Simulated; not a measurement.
The numbers below are computed, except where a source is named.
Species: Zr I. Configuration: [Ar] 3d10 4s2 4p5.5 4d2 5s2 6s0.5 (fractional occupations, a model configuration).

Level of theory: Dirac Kohn-Sham, LDA (Slater exchange, Perdew-Wang correlation), spin-unpolarised, spherical densities, point nucleus; open shells fill j = l - 1/2 first (a radial shooting solver on a logarithmic mesh with Libxc functionals).

Energy parts (eV):
part                       energy
total                  -97809.074
kinetic                101049.601
electron-nucleus      -235987.461
Hartree                 40119.100
exchange-correlation    -2990.313

Orbitals (lengths in bohr, moments of r in powers of bohr):
orbital  occ.  eigenvalue (eV)      <r>     <r^2>   <1/r>
1s1/2       2        -17796.46  0.03711  0.001856   41.21
2s1/2       2        -2470.253   0.1625   0.03118   9.329
2p1/2       2        -2263.432   0.1387   0.02363   9.310
2p3/2       4        -2177.720   0.1431   0.02502   8.908
3s1/2       2        -408.2984   0.4592    0.2419   3.156
3p1/2       2        -331.2593   0.4555    0.2421   3.054
3p3/2       4        -317.5890   0.4660    0.2532   2.957
3d3/2       4        -181.2001   0.4506    0.2458   2.756
3d5/2       6        -178.6998   0.4541    0.2495   2.731
4s1/2       2         -58.6706    1.205     1.648   1.131
4p1/2       2         -37.7230    1.334     2.043   1.010
4p3/2     3.5         -35.8757    1.365     2.138  0.9827
4d3/2       2          -6.8841    2.077     5.253  0.6479
4d5/2       0          -6.7312    2.097     5.359  0.6414
5s1/2       2          -6.4647    3.454     13.56  0.3731
6s1/2     0.5          -0.9733    10.39     120.6  0.1193

The highest occupied level is 6s1/2 at -0.973 eV. The configuration is held as typed, so some empty levels lie below it. Summed over all electrons, <r^2> = 117.5 bohr^2, which gives a Langevin (diamagnetic) susceptibility term of -93 x 10^-6 cm^3/mol.

Timing: the run behind this took 0.1 s of wall time on one thread (processor not recorded).
